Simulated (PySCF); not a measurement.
# Telling isomers of C$_{6}$H$_{4}$ClOP apart by NMR

[PySCF 2.14.0 with density-fitted response routines: σ from GIAO-PBE0/pcSseg-1; coordinates at the GFN2-xTB level; no solvent model; relativity neglected; single conformer; equivalent nuclei averaged]

Chemical shifts δ = σref − σ; TMS for ¹H and ¹³C, all at this level. Splittings of carbon signals by F and P are missing where no couplings were computed. Where no couplings were computed, multiplicities follow the n + 1 count of equivalent neighbours, and m marks all less simple cases (inequivalent or close neighbours, rings, F or P nearby). Shifts are as computed. Against solution values, carbons near 30 ppm lie about +3 ppm off and those near 130 ppm about +5 ppm; carbons on Cl a further +6 ppm. Of 1211 compounds with measured shifts, 218 miss one by over three times the rms of a fit or turn the order of signals round; such compounds aren't used in these exercises. Carbons bonded to Cl come out too deshielded.

(1) Tabulate the signals of `O=Cc1cc(Cl)ccp1`, `C#Cc1pc(C)oc1Cl` and their relative energies.

(2) What is the quickest way to tell O=Cc1cc(Cl)ccp1 from C#Cc1pc(C)oc1Cl?

Answers

(1) 
```json
{"SMILES": "O=Cc1cc(Cl)ccp1", "carbon types": "2×C 4×CH", "δC": "196.5, 176.3, 170.1, 148.2, 144.8, 143.4", "δH": "10.21 (m, 1H), 9.42 (m, 1H), 8.21 (m, 1H), 8.18 (m, 1H)", "E rel. (kcal/mol)": "0.0"}
{"SMILES": "C#Cc1pc(C)oc1Cl", "carbon types": "4×C 1×CH 1×CH3", "δC": "205.8, 154.1, 125.7, 97.5, 79.2, 21.2", "δH": "3.30 (s, 1H), 2.86 (m, 3H)", "E rel. (kcal/mol)": "46.6"}
```

Energies are electronic energies at PBE0/pcSseg-1 on these geometries, without zero-point or thermal terms, each for the one conformer computed, which needn't be the lowest.

(2) Both give the same number of carbon signals, but DEPT or the intensities differ. The first has an aldehyde carbonyl carbon (CH) at 196.5 ppm, the second an alkyne carbon (C) at 79.2 ppm. Their most deshielded carbons lie at 196.5 and 205.8 ppm. In the proton spectra the most deshielded non-exchanging signals are 10.21 (m, 1H) and 3.30 (s, 1H).

Cost: two timed runs behind this (PBE0/pcSseg-1 NMR shielding; inputs of 13 atoms) needed 72 s of wall time each, on one thread (processor not recorded).
